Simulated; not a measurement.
Isolated molecules relaxed with PBE0-D4/def2-TZVP; ΔE leaves out vibrations. CCSD(T)/CBS adds triple-zeta CCSD(T) − MP2 to the extrapolated MP2 energy (def2 sets, frozen cores). def2 core potentials past Kr. For Sn outer-core shells are correlated without core-valence functions, which leaves a few kJ/mol of doubt a bond. Each species was taken in one conformer, which may not be the lowest.

Reaction (redistribution): `O=[C]([SiH3])[SnH3]` + `B[SiH](Cl)O[SiH3]` → `B[SiH](Cl)[SnH3]` + `O=C([SiH3])O[SiH3]`

`O=[C]([SiH3])[SnH3]`:

Cartesian coordinates in Å:
```
O -0.789 1.674 -0.989
C -0.427 0.660 -0.457
Si -1.429 -0.990 -0.521
Sn 1.521 0.701 0.666
H -2.682 -0.862 -1.306
H -1.709 -1.363 0.891
H -0.520 -2.009 -1.110
H 1.411 1.899 1.875
H 1.865 -0.814 1.386
H 2.760 1.104 -0.435
```

`B[SiH](Cl)O[SiH3]`:

Z-matrix (Å, degrees):
```
Si
Cl 1 2.077
O 1 1.626 2 110.0
B 1 1.996 2 98.9 3 119.6
H 1 1.484 2 106.2 3 -117.4
Si 3 1.642 1 145.4 2 -48.3
H 4 1.194 1 120.4 2 -88.0
H 4 1.195 1 120.7 2 86.3
H 6 1.486 3 110.1 1 -48.0
H 6 1.482 3 107.6 1 -167.6
H 6 1.484 3 109.9 1 72.6
```

`B[SiH](Cl)[SnH3]`:

```xyz
10

B     1.351   -0.266    0.299
Si    0.772    1.008   -0.950
Cl    0.395    0.664   -2.926
Sn   -1.105   -0.506    0.577
H     1.556    0.163    1.400
H     1.654   -1.370   -0.037
H     0.280    2.375   -0.654
H    -0.931   -1.891    1.549
H    -2.108   -0.897   -0.752
H    -1.863    0.720    1.495
```

`O=C([SiH3])O[SiH3]`:

Z-matrix (Å, degrees):
```
Si
C 1 1.922
H 1 1.482 2 106.7
H 1 1.482 2 111.2 3 121.0
H 1 1.482 2 106.7 3 -118.0
O 2 1.340 1 116.0 3 -120.8
O 2 1.205 1 122.2 3 59.2
Si 6 1.701 2 117.0 1 180.0
H 8 1.479 6 110.5 2 62.0
H 8 1.480 6 102.6 2 -180.0
H 8 1.479 6 110.5 2 -62.0
```

CCSD(T)/CBS gives +26.9 kJ/mol.

**Question.** Another level gave +17.3 kJ/mol. Which?
A. CCSD(T)/def2-TZVPP
B. CCSD/def2-TZVPP
C. MP2/def2-TZVPP
D. HF/def2-TZVPP

**Answer.** C. MP2/def2-TZVPP 17.3, CCSD/def2-TZVPP 39.8, CCSD(T)/def2-TZVPP 26.3, HF/def2-TZVPP 96.8 kJ/mol.

Largest T1 diagnostic among the species: 0.016.

From PBE to PBE0 (25 % exact exchange), in def2-TZVPP and without D4, ΔE moves by +14.2 kJ/mol. In def2-TZVPP, CCSD(T) changes the Hartree–Fock value by −70.5 kJ/mol (the triples alone add −13.5 kJ/mol) and MP2 changes it by −79.5 kJ/mol.

CCSD(T)/CBS has its own doubt, a few kJ/mol and more with outer-core shells, so smaller differences from it don't rank the levels.

Wall times of runs on species here (10 to 11 atoms): PBE0-D4/def2-TZVPP single point (4 runs), 1.9 to 3.7 s each; PBE0-D4/def2-TZVP relaxation (4 runs), 18 s to 3 min each; PBE0-D4/def2-TZVP vibrational analysis (2 runs), 2 to 2.5 min each; CCSD(T)/def2-TZVPP single point (4 runs), 70 s to 2.8 min each. They ran on 4 threads of various Arm Neoverse and Intel Xeon processors. The hosts were shared with other jobs. The program was a development build.
